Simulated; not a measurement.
# C3H2F4 ((1e)-1,3,3,3-tetrafluoro-1-propene): the energy to break a bond

The species is C3H2F4 (9 atoms), meant as a singlet with charge 0. As SMILES, `F/C=C/C(F)(F)F`. The shape was relaxed beforehand at PBE0/def2-SVP.

| atom | x (Å) | y (Å) | z (Å) |
| --- | --- | --- | --- |
| F | 0.5955 | -2.0636 | 1.4165 |
| C | 0.5534 | -1.1627 | 0.4541 |
| C | -0.2486 | -0.1051 | 0.5124 |
| C | -0.2914 | 0.9084 | -0.5773 |
| F | -1.5170 | 1.0035 | -1.1026 |
| F | 0.0306 | 2.1233 | -0.1220 |
| F | 0.5517 | 0.6156 | -1.5736 |
| H | 1.2349 | -1.3799 | -0.3737 |
| H | -0.9092 | 0.0605 | 1.3662 |

Wanted: the dissociation energy of the C4–C3 bond into doublet CF3 and doublet C2H2F (shapes relaxed at PBE0/def2-SVP, no zero-point term). 1 Eh = 2625.50 kJ/mol = 27.2114 eV. Totals in Eh; open shells run unrestricted unless said.

```tsv
level	program	C3H2F4	doublet CF3	doublet C2H2F
SVWN5/def2-SVP	unnamed code	-510.926142	-335.078435	-175.634711
PBE/def2-SVP	unnamed code	-513.966629	-336.983968	-176.800485
PBE0-D4/def2-SVP	unnamed code	-513.976849	-336.983190	-176.808310
```

Task: Work out the dissociation energy at each level.

Result: 
1. SVWN5/def2-SVP: (-335.078435) + (-175.634711) − (-510.926142) = 0.212996 Eh = 559.2 kJ/mol = 5.80 eV.
2. PBE/def2-SVP: (-336.983968) + (-176.800485) − (-513.966629) = 0.182176 Eh = 478.3 kJ/mol = 4.96 eV.
3. PBE0-D4/def2-SVP: (-336.983190) + (-176.808310) − (-513.976849) = 0.185349 Eh = 486.6 kJ/mol = 5.04 eV.

The levels span 478 to 559 kJ/mol; no measured value is set beside them. A bond enthalpy at 298 K also holds the loss of zero-point energy and thermal terms.

Timing: 9 timed runs behind this (inputs of 4 to 9 atoms) needed 0.6 to 3.3 s of wall time each (median 1.5 s), on one thread of Arm Neoverse V1. Launch command of the longest: `dft run molecule.yaml --threads 1 --pin off --max-ram 3480MiB --events-out events.jsonl --progress --plain --runs-dir runs`. The hosts were shared, and the program was a development build.
